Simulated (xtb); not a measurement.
C4H16Al2N2, singlet, geometry from GFN2-xTB (such geometries of metal compounds can be far from the true shape); xtb 6.7.1 with GFN2-xTB.

Here is a job for xtb.
```
$ xtb mol.xyz --gfn 2 --grad --json

# file mol.xyz
24

Al     1.41999425    -0.02261340    -0.00045873
Al    -1.41999376     0.02261442     0.00124696
N      0.02183753     1.37092001     0.00856248
H      0.03125546     1.99269043    -0.79727496
H      0.03199127     1.97767975     0.82587488
C      2.29981865    -0.03430635     1.78384906
H      2.93402873    -0.91561744     1.92127778
H      1.60313821    -0.02211417     2.62896166
H      2.96177468     0.82671796     1.91901442
C      2.27213763    -0.03851841    -1.79793000
H      2.90380829    -0.92021690    -1.94420669
H      2.93155613     0.82223706    -1.94647020
H      1.56088360    -0.02827392    -2.63079715
N     -0.02182468    -1.37089334     0.01212420
H     -0.03224267    -1.99473936    -0.79209514
H     -0.03096214    -1.97554378     0.83101026
C     -2.29760094     0.03890920     1.78661025
H     -2.95938717    -0.82176269     1.92481735
H     -2.93164122     0.92057270     1.92255399
H     -1.59987118     0.02889489     2.63088537
C     -2.27436942     0.03388634    -1.79519938
H     -2.93397056    -0.82724819    -1.94070053
H     -1.56415056     0.02149337    -2.62892027
H     -2.90622272     0.91520577    -1.94296405
```

Task: What does xtb print? Leave out banner, timings and long lists.

Result: 
```
   ID    Z sym.   atoms
    1   13 Al     1, 2
    2    7 N      3, 14
    3    1 H      4, 5, 7-9, 11-13, 15, 16, 18-20, 22-24
    4    6 C      6, 10, 17, 21

           -------------------------------------------------
          |                Calculation Setup                |
           -------------------------------------------------

           -------------------------------------------------
          |                 G F N 2 - x T B                 |
           -------------------------------------------------

          ...................................................
          :                      SETUP                      :
          :.................................................:
          :  # basis functions                  60          :
          :  # atomic orbitals                  58          :
          :  # shells                           34          :
          :  # electrons                        48          :
          :  max. iterations                   250          :
          :  Hamiltonian                  GFN2-xTB          :
          :  restarted?                      false          :
          :  GBSA solvation                  false          :
          :  PC potential                    false          :
          :  electronic temp.          300.0000000     K    :
          :  accuracy                    1.0000000          :
          :  -> integral cutoff          0.2500000E+02      :
          :  -> integral neglect         0.1000000E-07      :
          :  -> SCF convergence          0.1000000E-05 Eh   :
          :  -> wf. convergence          0.1000000E-03 e    :
          :  Broyden damping             0.4000000          :
          :  net charge                          0          :
          :  unpaired electrons                  0          :
          ...................................................

 iter      E             dE          RMSdq      gap      omega  full diag
   1    -24.9707364 -0.249707E+02  0.733E+00    6.03       0.0  T
   2    -25.0413002 -0.705637E-01  0.753E+00    6.06       1.0  T
   3    -25.0535076 -0.122075E-01  0.580E+00    6.24       1.0  T
   4    -25.0585821 -0.507449E-02  0.195E+00    6.03       1.0  T
   5    -25.0646566 -0.607445E-02  0.708E-01    6.18       1.0  T
   6    -25.0652122 -0.555601E-03  0.393E-01    6.27       1.0  T
   7    -25.0652452 -0.329954E-04  0.155E-01    6.27       1.0  T
   8    -25.0652453 -0.113561E-06  0.225E-02    6.28       1.0  T
   9    -25.0652518 -0.651468E-05  0.733E-03    6.28       2.8  T
  10    -25.0652518  0.363689E-07  0.524E-03    6.28       3.9  T
  11    -25.0652518 -0.775525E-07  0.109E-03    6.28      18.7  T
  12    -25.0652518 -0.309081E-08  0.230E-04    6.28      88.8  T
  13    -25.0652518 -0.149637E-09  0.654E-05    6.28     312.2  T

   *** convergence criteria satisfied after 13 iterations ***

         :::::::::::::::::::::::::::::::::::::::::::::::::::::
         ::                     SUMMARY                     ::
         :::::::::::::::::::::::::::::::::::::::::::::::::::::
         :: total energy             -24.741785953235 Eh    ::
         :: gradient norm              0.000018096469 Eh/a0 ::
         :: HOMO-LUMO gap              6.279952919191 eV    ::
         ::.................................................::
         :: SCC energy               -25.065074444972 Eh    ::
         :: -> isotropic ES            0.085579486944 Eh    ::
         :: -> anisotropic ES          0.012603961201 Eh    ::
         :: -> anisotropic XC          0.009555080880 Eh    ::
         :: -> dispersion             -0.015915052770 Eh    ::
         :: repulsion energy           0.323288491737 Eh    ::
         :: add. restraining           0.000000000000 Eh    ::
         :: total charge               0.000000000000 e     ::
         :::::::::::::::::::::::::::::::::::::::::::::::::::::

           -------------------------------------------------
[...]
    10   6 C        3.609    -0.227    25.659     7.317
    11   1 H        0.924     0.023     2.687     2.563
    12   1 H        0.924     0.023     2.687     2.563
    13   1 H        0.924     0.041     2.433     2.439
    14   7 N        3.260    -0.362    29.314     8.041
    15   1 H        0.860     0.182     1.204     1.719
    16   1 H        0.860     0.182     1.202     1.718
    17   6 C        3.609    -0.227    25.661     7.317
    18   1 H        0.924     0.023     2.689     2.564
    19   1 H        0.924     0.023     2.689     2.564
    20   1 H        0.924     0.041     2.441     2.443
    21   6 C        3.609    -0.227    25.659     7.317
    22   1 H        0.924     0.023     2.687     2.563
    23   1 H        0.924     0.041     2.433     2.439
    24   1 H        0.924     0.023     2.687     2.563

 Mol. C6AA /au·bohr⁶  :       5401.525597
 Mol. C8AA /au·bohr⁸  :     182397.007907
 Mol. α(0) /au        :        122.308040

Wiberg/Mayer (AO) data.
largest (>0.10) Wiberg bond orders for each atom

 ---------------------------------------------------------------------------
     #   Z sym  total        # sym  WBO       # sym  WBO       # sym  WBO
 ---------------------------------------------------------------------------
     1  13 Al   3.856 --    10 C    0.963     6 C    0.962    14 N    0.680
                             3 N    0.680     2 Al   0.107
     2  13 Al   3.856 --    21 C    0.963    17 C    0.962     3 N    0.680
                            14 N    0.680     1 Al   0.107
     3   7 N    3.347 --     4 H    0.911     5 H    0.911     2 Al   0.680
                             1 Al   0.680
     4   1 H    0.967 --     3 N    0.911
     5   1 H    0.967 --     3 N    0.911
     6   6 C    3.889 --     1 Al   0.962     9 H    0.938     7 H    0.938
                             8 H    0.930
     7   1 H    0.999 --     6 C    0.938
     8   1 H    0.998 --     6 C    0.930
     9   1 H    0.999 --     6 C    0.938
    10   6 C    3.889 --     1 Al   0.963    12 H    0.938    11 H    0.938
                            13 H    0.930
    11   1 H    0.999 --    10 C    0.938
    12   1 H    0.999 --    10 C    0.938
    13   1 H    0.998 --    10 C    0.930
    14   7 N    3.347 --    15 H    0.911    16 H    0.911     1 Al   0.680
                             2 Al   0.680
    15   1 H    0.967 --    14 N    0.911
    16   1 H    0.967 --    14 N    0.911
    17   6 C    3.889 --     2 Al   0.962    19 H    0.938    18 H    0.938
                            20 H    0.930
    18   1 H    0.999 --    17 C    0.938
    19   1 H    0.999 --    17 C    0.938
    20   1 H    0.998 --    17 C    0.930
    21   6 C    3.889 --     2 Al   0.963    22 H    0.938    24 H    0.938
                            23 H    0.930
    22   1 H    0.999 --    21 C    0.938
    23   1 H    0.998 --    21 C    0.930
    24   1 H    0.999 --    21 C    0.938
 ---------------------------------------------------------------------------

Topologies differ in total number of bonds
Writing topology from bond orders to xtbtopo.mol

molecular dipole:
                 x           y           z       tot (Debye)
 q only:        0.000       0.000       0.008
   full:        0.000       0.000       0.012       0.029
molecular quadrupole (traceless):
                xx          xy          yy          xz          yz          zz
 q only:       -7.650       0.279       9.867       0.003      -0.016      -2.217
  q+dip:      -10.344       0.292       7.991       0.008      -0.007       2.353
   full:       -7.782       0.301      11.125       0.002      -0.019      -3.343

           -------------------------------------------------
          | TOTAL ENERGY              -24.741785953235 Eh   |
          | GRADIENT NORM               0.000018096469 Eh/α |
          | HOMO-LUMO GAP               6.279952919191 eV   |
           -------------------------------------------------

normal termination of xtb
```
